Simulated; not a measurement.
Reactions of `C#C[O][SbH2]`.

Calculated with an electronic-structure code (gas phase, PBE0-D4/def2-TZVP geometries, no zero-point term in ΔE). CCSD(T)/CBS is the MP2 limit (def2-TZVPP, def2-QZVPP) plus CCSD(T) − MP2 in def2-TZVPP, frozen cores. This one scheme is used for every species. DFT in def2-TZVPP. def2 core potentials past Kr. For I, Sb outer-core shells are correlated without core-valence functions, which leaves a few kJ/mol of doubt a bond. Each species was taken in one conformer, which may not be the lowest. Close contacts that the SMILES don't draw, and that count in the energies: Cl···B 2.15 Å in `BC(F)Cl`.

| reaction | CCSD(T)/CBS(def2) (kJ/mol) |
| --- | --- |
| `C#C[O][SbH2]` + `CC=N` → `C#C/N=C\C` + `[OH][SbH2]` | -34 |
| `C#C[O][SbH2]` + `BO` → `O[BH][SbH2]` + `C#CO` | 14 |
| `C#C[O][SbH2]` + `C=N` → `C=[N][SbH2]` + `C#CO` | ? |
| `C#C[O][SbH2]` + `CCC(C)N` → `C[CH](N)[SbH2]` + `C#COCC` | 83 |
| `C#C[O][SbH2]` + `BC(F)Cl` → `[Cl][SbH2]` + `BC(F)OC#C` | -18 |
| `C#C[O][SbH2]` + `C=C=N` → `C=C=[N][SbH2]` + `C#CO` | ? |
| `C#C[O][SbH2]` + `O=CBCl` → `Cl[BH][SbH2]` + `C#COC=O` | ? |
| `C#C[O][SbH2]` + `C=NCO` → `C=NC[O][SbH2]` + `C#CO` | 15 |
| `C#C[O][SbH2]` + HI → `[SbH2][I]` + `C#CO` | -75 |
| `C#C[O][SbH2]` + H–F → `C#CF` + `[OH][SbH2]` | 70 |

(1) Fill in the missing values. (Best estimate.)

Largest T1 diagnostic: 0.016, for `C#COC=O`.

Results:

(1) The program gave: `C#C[O][SbH2]` + `C=N` → `C=[N][SbH2]` + `C#CO`: +38.1 kJ/mol; `C#C[O][SbH2]` + `C=C=N` → `C=C=[N][SbH2]` + `C#CO`: +11.8 kJ/mol; `C#C[O][SbH2]` + `O=CBCl` → `Cl[BH][SbH2]` + `C#COC=O`: -11.8 kJ/mol.

Wall times of runs on species here (2 to 16 atoms): PBE0-D4/def2-TZVPP single point (26 runs), 0.15 to 6.5 s each; PBE0-D4/def2-TZVP vibrational analysis (21 runs), 1.2 s to 4 min each. They ran on 2 to 4 threads of various AMD EPYC, Arm Neoverse and Intel Xeon processors (where recorded). Some hosts were shared with other jobs. The program was a development build.
